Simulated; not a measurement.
Computed order of ionisation of copernicium. At each step one electron was removed from each of the four highest sub-shells of the ion before, moves of one valence electron (up to charge 6) and the configuration listed by NIST were tried, and the lowest configuration was kept. Calculated with a radial shooting solver on a logarithmic mesh with Libxc functionals: Dirac Kohn-Sham, PBE, spin-unpolarised, spherical densities, finite nucleus; Fermi nuclear charge, rms radius of each element as measured or else 0.836 A^(1/3) + 0.57 fm. Sub-shells are occupied by j as written (lower j first in brackets).

\begin{tabular}{lrrr}
species & lowest configuration found & margin to the next tried (eV) & IE (eV) \\ \hline
Cn14+ & [Hg] 5f14 6p(1/2: 2, 3/2: 2) & 34.526 & 281.09 \\
Cn15+ & [Hg] 5f14 6p(1/2: 2, 3/2: 1) & 37.379 & 301.64 \\
Cn16+ & [Hg] 5f14 6p(1/2: 2, 3/2: 0) & 40.341 & 365.86 \\
Cn17+ & [Hg] 5f(5/2: 6, 7/2: 7) 6p(1/2: 2, 3/2: 0) & 7.000 & 396.57 \\
Cn18+ & [Hg] 5f(5/2: 6, 7/2: 6) 6p(1/2: 2, 3/2: 0) & 7.197 & 427.92 \\
Cn19+ & [Hg] 5f(5/2: 6, 7/2: 5) 6p(1/2: 2, 3/2: 0) & 5.599 & 459.88 \\
Cn20+ & [Hg] 5f(5/2: 6, 7/2: 4) 6p(1/2: 2, 3/2: 0) & 1.167 & 489.04 \\
Cn21+ & [Hg] 5f(5/2: 6, 7/2: 4) 6p(1/2: 1, 3/2: 0) & 3.419 & 514.67 \\
Cn22+ & [Hg] 5f(5/2: 6, 7/2: 4) & 6.222 & 549.65 \\
Cn23+ & [Hg] 5f(5/2: 6, 7/2: 3) & 8.023 & 583.68 \\
Cn24+ & [Hg] 5f(5/2: 6, 7/2: 2) & 8.234 & 618.27 \\
Cn25+ & [Hg] 5f(5/2: 6, 7/2: 1) & 8.447 & 653.41 \\
Cn26+ & [Hg] 5f(5/2: 6, 7/2: 0) & 8.663 & 697.98 \\
Cn27+ & [Hg] 5f(5/2: 5, 7/2: 0) & 8.688 & 734.65 \\
\end{tabular}

Spin polarisation and multiplet splitting are left out, so open shells lie too high by an amount that depends on their filling.

Cost: 15 timed runs behind this needed 0.13 to 0.15 s of wall time each (median 0.14 s), on one thread (processor not recorded).
